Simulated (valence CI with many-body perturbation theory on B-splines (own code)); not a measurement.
Fm17+: electric-dipole lines

Calculated by relativistic CI+MBPT: five valence electrons over a frozen Dirac-Fock core [Xe] 4f14 5d10, a basis of 7 s, 7 p, 7 d, 7 f, 4 g, 2 h functions for each j, with the one-electron correlation potential Σ1 (screened to all orders), the two-electron term Σ2, the three-electron term Σ3, Breit, model QED; selected single and double excitations, second order for the rest, scaled by the run's own slope (own B-spline code, finite nucleus).

No measured spectrum was set against this ion. As an estimate, terms of the open shell hold to a few per cent of their energy, and close levels can change places; configurations with another count of f electrons can be misplaced by thousands of cm⁻¹. Among the levels kept, up to 1500 cm⁻¹ of a level comes from second order outside the variational space, and about a tenth of that is noise between levels of different J, which matters for small intervals.

Lines 201 to 250 of 519 in falling wavelength, among levels below 37.285 eV, chosen from the strongest by gf and those to the six lowest levels. Wavelengths and rates use the calculated energies, so an error of 2000 cm⁻¹ moves a line at 418.3 Å by 0.84 % and its rate by three times that or more. Electric multipoles are in the length gauge, E1 and E2 with the static RPA response of the core. Weak lines are less certain than strong ones. Lines between different terms over intervals too small for the method are left out, as are lines whose strength nearly cancels. Where a level lies close to another of its J and parity, the split of strength between their lines is uncertain. The highest levels of a list are the least certain.

Levels are named by their leading jj configuration (3d3/2^4 stands for four electrons in 3d with j = 3/2), which in mixed levels can hold well under half, so a name can repeat and another be missing. Letters in brackets count levels of one name in rising energy.

```csv
λ vac (Å),Upper,Lower,A (s⁻¹),S (a.u.)
418.3,(5f5/2^3 5f7/2 6s) J=1/2 [b],(5f5/2^2 5f7/2 6s^2) J=1/2,4.27e+08,3.08e-02
418.1,(5f5/2^2 5f7/2 6s 6p1/2) J=5/2 [d],(5f5/2^2 5f7/2 6s^2) J=3/2 [a],3.41e+08,7.37e-02
418.1,(5f5/2^3 5f7/2 6s) J=7/2 [c],(5f5/2^2 5f7/2 6s^2) J=5/2 [a],2.00e+08,5.77e-02
418.1,(5f5/2^2 5f7/2^2 6s) J=7/2 [b],(5f5/2^2 6s^2 6p1/2) J=5/2,2.07e+08,5.98e-02
417.9,(5f5/2^2 5f7/2^2 6s) J=11/2 [h],(5f5/2 5f7/2^2 6s^2) J=9/2 [a],1.69e+08,7.29e-02
417.4,(5f5/2^2 5f7/2 6s 6p1/2) J=5/2 [j],(5f5/2 5f7/2^2 6s^2) J=7/2 [a],1.21e+08,2.60e-02
417.4,(5f5/2^2 5f7/2^2 6s) J=13/2 [g],(5f5/2 5f7/2^2 6s^2) J=15/2,8.84e+07,4.44e-02
417.2,(5f5/2^2 5f7/2 6s 6p1/2) J=13/2 [c],(5f5/2^2 5f7/2 6s^2) J=13/2,8.29e+08,4.16e-01
417.2,(5f5/2^2 5f7/2^2 6s) J=5/2 [g],(5f5/2 5f7/2^2 6s^2) J=3/2 [a],1.28e+08,2.76e-02
417.2,(5f5/2^2 5f7/2^2 6s) J=15/2 [b],(5f5/2^2 5f7/2 6s^2) J=15/2,1.84e+08,1.05e-01
417.1,(5f5/2^2 5f7/2^2 6s) J=7/2 [a],(5f5/2^2 6s^2 6p1/2) J=7/2,3.16e+08,9.06e-02
417.1,(5f5/2^2 5f7/2^2 6s) J=9/2 [a],(5f5/2^2 5f7/2 6s^2) J=9/2,3.25e+07,1.16e-02
416.8,(5f5/2 5f7/2^2 6s 6p1/2) J=11/2 [d],(5f5/2 5f7/2^2 6s^2) J=9/2 [a],7.54e+07,3.23e-02
416.7,(5f5/2^2 5f7/2 6s 6p1/2) J=9/2 [f],(5f5/2^2 5f7/2 6s^2) J=11/2 [b],1.01e+08,3.61e-02
416.6,(5f5/2^2 5f7/2^2 6s) J=9/2 [f],(5f5/2 5f7/2 6s^2 6p1/2) J=9/2 [a],1.11e+08,3.96e-02
416.3,(5f5/2^3 6s 6p1/2) J=7/2,(5f5/2^3 6s^2) J=9/2,2.16e+09,6.15e-01
416.3,(5f5/2^2 5f7/2^2 6s) J=7/2 [j],(5f5/2 5f7/2^2 6s^2) J=7/2 [a],1.02e+08,2.90e-02
416.0,(5f5/2 5f7/2^2 6s 6p1/2) J=5/2,(5f5/2^2 5f7/2 6s^2) J=5/2 [b],1.46e+08,3.12e-02
415.8,(5f5/2 5f7/2^2 6s 6p1/2) J=11/2 [b],(5f5/2 5f7/2 6s^2 6p1/2) J=9/2 [a],1.31e+08,5.57e-02
415.6,(5f5/2^2 5f7/2^2 6s) J=9/2 [g],(5f5/2 5f7/2 6s^2 6p1/2) J=7/2 [a],6.96e+07,2.47e-02
415.4,(5f5/2^2 5f7/2 6s 6p1/2) J=11/2 [d],(5f5/2^2 5f7/2 6s^2) J=9/2,1.10e+09,4.66e-01
415.3,(5f5/2^2 5f7/2 6s 6p1/2) J=1/2 [c],(5f5/2^2 5f7/2 6s^2) J=3/2 [b],5.90e+08,4.17e-02
415.0,(5f5/2^3 6s 6p1/2) J=3/2 [c],(5f5/2^3 6s^2) J=5/2,1.52e+09,2.14e-01
414.8,(5f5/2^2 5f7/2^2 6s) J=11/2 [e],(5f5/2 5f7/2 6s^2 6p1/2) J=9/2 [a],8.03e+07,3.39e-02
414.6,(5f5/2^3 5f7/2 6s) J=9/2 [a],(5f5/2^3 6s^2) J=9/2,3.56e+08,1.25e-01
414.5,(5f5/2^2 5f7/2^2 6s) J=15/2 [d],(5f5/2 5f7/2^2 6s^2) J=13/2 [a],6.72e+08,3.78e-01
414.5,(5f5/2^2 5f7/2^2 6s) J=17/2 [b],(5f5/2^2 5f7/2 6s^2) J=15/2,2.77e+08,1.75e-01
414.4,(5f5/2^2 5f7/2^2 6s) J=13/2 [b],(5f5/2^2 5f7/2 6s^2) J=13/2,2.13e+08,1.05e-01
414.4,(5f5/2^2 5f7/2 6s 6p1/2) J=11/2 [e],(5f5/2^2 5f7/2 6s^2) J=11/2 [b],1.95e+08,8.22e-02
414.3,(5f5/2^2 5f7/2^2 6s) J=11/2 [b],(5f5/2^2 5f7/2 6s^2) J=9/2,3.90e+07,1.64e-02
413.7,(5f5/2^2 5f7/2^2 6s) J=7/2 [a],(5f5/2^2 5f7/2 6s^2) J=5/2 [a],1.66e+08,4.65e-02
413.4,(5f5/2^2 5f7/2^2 6s) J=7/2 [h],(5f5/2 5f7/2 6s^2 6p1/2) J=7/2 [a],9.93e+07,2.77e-02
413.3,(5f5/2 5f7/2^2 6s 6p1/2) J=11/2 [c],(5f5/2 5f7/2 6s^2 6p1/2) J=9/2 [b],1.07e+08,4.47e-02
412.9,(5f5/2^2 5f7/2 6s 6p1/2) J=5/2 [g],(5f5/2^2 6s^2 6p1/2) J=3/2,3.56e+08,7.41e-02
412.8,(5f5/2^2 5f7/2 6s 6p1/2) J=7/2 [f],(5f5/2^2 6s^2 6p1/2) J=5/2,1.28e+08,3.57e-02
412.8,(5f5/2^3 6s 6p1/2) J=5/2 [b],(5f5/2^3 6s^2) J=3/2,9.66e+08,2.01e-01
412.7,(5f5/2^2 5f7/2^2 6s) J=5/2 [f],(5f5/2^2 5f7/2 6s^2) J=3/2 [b],4.22e+08,8.78e-02
412.7,(5f5/2 5f7/2^2 6s 6p1/2) J=11/2 [c],(5f5/2 5f7/2 6s^2 6p1/2) J=11/2,2.12e+08,8.84e-02
412.6,(5f5/2^2 5f7/2 6s 6p1/2) J=7/2 [e],(5f5/2^2 5f7/2 6s^2) J=5/2 [a],9.81e+07,2.72e-02
412.6,(5f5/2^2 5f7/2 6s 6p1/2) J=9/2 [e],(5f5/2^2 6s^2 6p1/2) J=7/2,1.22e+08,4.23e-02
412.6,(5f5/2^2 5f7/2 6s 6p1/2) J=5/2 [e],(5f5/2^2 5f7/2 6s^2) J=3/2 [a],8.34e+08,1.73e-01
412.6,(5f5/2^2 5f7/2^2 6s) J=7/2 [j],(5f5/2 5f7/2 6s^2 6p1/2) J=5/2 [a],1.41e+08,3.90e-02
412.6,(5f5/2^2 5f7/2 6s 6p1/2) J=5/2 [f],(5f5/2^2 6s^2 6p1/2) J=5/2,1.80e+08,3.73e-02
412.3,(5f5/2^2 5f7/2^2 6s) J=11/2 [c],(5f5/2^2 5f7/2 6s^2) J=13/2,9.60e+07,3.98e-02
411.9,(5f5/2^2 5f7/2 6s 6p1/2) J=9/2 [b],(5f5/2^2 6s^2 6p1/2) J=9/2,2.67e+07,9.20e-03
411.8,(5f5/2^2 5f7/2^2 6s) J=9/2 [i],(5f5/2 5f7/2 6s^2 6p1/2) J=7/2 [a],2.30e+08,7.92e-02
411.6,(5f5/2^3 5f7/2 6s) J=7/2 [d],(5f5/2^2 5f7/2 6s^2) J=9/2,1.50e+08,4.13e-02
411.5,(5f5/2^2 5f7/2^2 6s) J=9/2 [h],(5f5/2 5f7/2 6s^2 6p1/2) J=11/2,1.30e+08,4.47e-02
411.5,(5f5/2^3 5f7/2 6s) J=3/2 [c],(5f5/2^3 6s^2) J=5/2,2.62e+08,3.60e-02
411.5,(5f5/2^2 5f7/2 6s 6p1/2) J=5/2 [c],(5f5/2^3 6s^2) J=5/2,1.18e+09,2.43e-01
```

Time and hardware: the run behind this took 23 min on one thread of Intel Xeon at 2.3 GHz. The host was shared, so the time is rough.
